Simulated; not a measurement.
Species: Sm4+. Configuration: [Kr] 4d10 4f4 5s2 5p5 6s1 (not the ground configuration). All-electron calculation, scalar-relativistic Kohn-Sham, PBE, spin-polarised, spherical densities, finite nucleus; open shells are filled with parallel spins first (spin-orbit coupling, left out, can overturn this in heavy ions); Fermi nuclear charge, rms radius 5.0819 fm. Program: a radial shooting solver on a logarithmic mesh with Libxc functionals.

Unscreened Slater integrals over Kohn-Sham orbitals (cm^-1). They are taken over the spin-up orbitals. Empty in this configuration: 5d.

F0(6s,6s): 69262
F0(6s,4f): 89623
G3(6s,4f): 4419.0
F0(6s,5p): 83409
G1(6s,5p): 7951.9
F0(6s,5s): 84973
G0(6s,5s): 4878.5
F0(6s,5d): 79261
G2(6s,5d): 18677
F0(4f,4f): 242700
F2(4f,4f): 116800
F4(4f,4f): 73562
F6(4f,4f): 53000
F0(4f,5p): 157730
F2(4f,5p): 56240
G2(4f,5p): 27812
G4(4f,5p): 22104
F0(4f,5s): 172990
G3(4f,5s): 32145
F0(4f,5d): 128080
F2(4f,5d): 36692
F4(4f,5d): 18671
G1(4f,5d): 16128
G3(4f,5d): 14009
G5(4f,5d): 10941
F0(5p,5p): 132160
F2(5p,5p): 71849
F0(5p,5s): 139530
G1(5p,5s): 94466
F0(5p,5d): 114080
F2(5p,5d): 58090
G1(5p,5d): 69621
G3(5p,5d): 43651
F0(5s,5s): 148770
F0(5s,5d): 118230
G2(5s,5d): 46748
F0(5d,5d): 102610
F2(5d,5d): 54887
F4(5d,5d): 37032

Derived for the open shells (J is the average intra-shell exchange parameter used in DFT+U). 4f: F4/F2 = 0.630, F6/F2 = 0.454, J = (286 F2 + 195 F4 + 250 F6)/6435 = 9479 cm^-1. 5p: J = F2/5 = 14370 cm^-1.

The run behind this needed 0.25 s of wall time on one thread (processor not recorded).
